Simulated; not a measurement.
All-electron atom: Xe IV in [Kr] 4d10 5s2 5p3 (the NIST ground configuration). Calculated with a radial shooting solver on a logarithmic mesh with Libxc functionals: scalar-relativistic Kohn-Sham, exchange-only r2SCAN, spin-polarised, spherical densities, finite nucleus; open shells are filled with parallel spins first (spin-orbit coupling, left out, can overturn this in heavy ions); meta-GGA in the generalised Kohn-Sham scheme; Fermi nuclear charge, rms radius 4.7859 fm.

Normalised radial functions P(r) = r R(r), r in bohr:

| r | 4d up | 4d down | 5s up |
|---|---|---|---|
| 0.001421 | 0.0000 | 0.0000 | 0.0358 |
| 0.001881 | 0.0000 | 0.0000 | 0.0451 |
| 0.002488 | 0.0000 | 0.0000 | 0.0562 |
| 0.003292 | 0.0001 | 0.0001 | 0.0693 |
| 0.004356 | 0.0002 | 0.0002 | 0.0840 |
| 0.005764 | 0.0005 | 0.0005 | 0.0995 |
| 0.007626 | 0.0010 | 0.0010 | 0.1140 |
| 0.01009 | 0.0021 | 0.0022 | 0.1245 |
| 0.01335 | 0.0046 | 0.0046 | 0.1264 |
| 0.01767 | 0.0096 | 0.0097 | 0.1135 |
| 0.02337 | 0.0199 | 0.0200 | 0.0788 |
| 0.03093 | 0.0399 | 0.0400 | 0.0181 |
| 0.04092 | 0.0770 | 0.0773 | -0.0652 |
| 0.05414 | 0.1413 | 0.1419 | -0.1522 |
| 0.07164 | 0.2428 | 0.2438 | -0.2042 |
| 0.09478 | 0.3824 | 0.3841 | -0.1721 |
| 0.1254 | 0.5362 | 0.5385 | -0.0299 |
| 0.1659 | 0.6392 | 0.6418 | 0.1752 |
| 0.2196 | 0.5891 | 0.5914 | 0.3026 |
| 0.2905 | 0.2943 | 0.2953 | 0.1991 |
| 0.3875 | -0.2466 | -0.2478 | -0.1401 |
| 0.5127 | -0.8189 | -0.8224 | -0.4338 |
| 0.6783 | -1.1561 | -1.1614 | -0.3649 |
| 0.8975 | -1.1007 | -1.1058 | 0.1045 |
| 1.188 | -0.7645 | -0.7635 | 0.6443 |
| 1.571 | -0.3928 | -0.3822 | 0.8890 |
| 2.079 | -0.1474 | -0.1343 | 0.7336 |
| 2.751 | -0.0364 | -0.0320 | 0.3867 |
| 3.64 | -0.0052 | -0.0047 | 0.1230 |
| 4.816 | -0.0003 | -0.0004 | 0.0206 |
| 6.372 | 0.0000 | 0.0000 | 0.0016 |

4d up: eigenvalue -93.101 eV, 1 radial node at r = 0.344 bohr, <r> = 0.876 bohr, 90 % of the charge inside 1.33 bohr. 4d down: eigenvalue -92.526 eV, 1 radial node at r = 0.344 bohr, <r> = 0.869 bohr, 90 % of the charge inside 1.31 bohr. 5s up: eigenvalue -51.486 eV, 4 radial nodes at r = 0.0330, 0.131, 0.348, 0.852 bohr, <r> = 1.77 bohr, 90 % of the charge inside 2.54 bohr.

The run behind this took 0.18 s on one thread (processor not recorded).
